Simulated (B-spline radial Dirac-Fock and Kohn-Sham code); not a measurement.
Run log: Ac

ΔSCF core binding energies without Breit or QED terms, calculated with an atomic code on a B-spline grid. Keys: rel is the Hamiltonian (dirac, or spin-free x2c and nr, where L3 and M5 stand for the whole 2p and 3d shells), method is hf or an exchange,correlation pair (spin-unpolarised, also for the hole states), nuc the nuclear model, radius_factor scales its radius, rmax is the box in bohr, h the logarithmic mesh step, order the B-spline order, points the quadrature points per cell, c_factor scales the speed of light, and damp, ndamp, maxit and tol steer the iteration. The run stops when the commutator error falls below 10·tol·max(1, Z/10), or the numerical noise floor, and the energy has settled to about 1e-8 Ha; the virial ratio is −V/T.

Input (task.json):

```json
{"items": [{"Z": 89, "q": 0, "cfg": [[1, 0, 2], [2, 0, 2], [2, 1, 6], [3, 0, 2], [3, 1, 6], [3, 2, 10], [4, 0, 2], [4, 1, 6], [4, 2, 10], [4, 3, 14], [5, 0, 2], [5, 1, 6], [5, 2, 10], [6, 0, 2], [6, 1, 6], [6, 2, 1], [7, 0, 2]], "A": 227, "rrms": 5.6697, "do": "settings", "holes": ["K", "L3", "M5"],
  "settings": [{"rel": "dirac", "method": "hf", "nuc": "sphere", "radius_factor": 2.0, "rmax": 45.0, "h": 0.3, "order": 7, "points": 10, "c_factor": 1.0, "maxit": 60, "damp": 0.5, "ndamp": 3, "tol": 1e-08}]}]}
```

Command: `python xray2_run.py task.json out`

Ground-state iterations:

```
iter   energy (Ha)        error
   1   -25737.68728161  3.07e+00
   2   -25739.31670930  1.53e-01
   3   -25739.45792054  5.72e-02
   4   -25739.47344322  2.43e-02
   5   -25739.47589860  4.37e-03
   6   -25739.47617068  9.12e-04
   7   -25739.47618951  2.60e-04
   8   -25739.47619308  5.75e-05
   9   -25739.47619329  2.11e-05
  10   -25739.47619333  5.77e-06
  11   -25739.47619333  5.16e-07
```

The ground state converged in 11 iterations, with total energy -25739.47619 Ha, virial ratio 1.83519 and highest orbital energy -4.71 eV. ΔSCF binding energies: K (1s) 107170.1 eV, L3 (2p3/2) 15930.7 eV, M5 (3d5/2) 3233.4 eV.
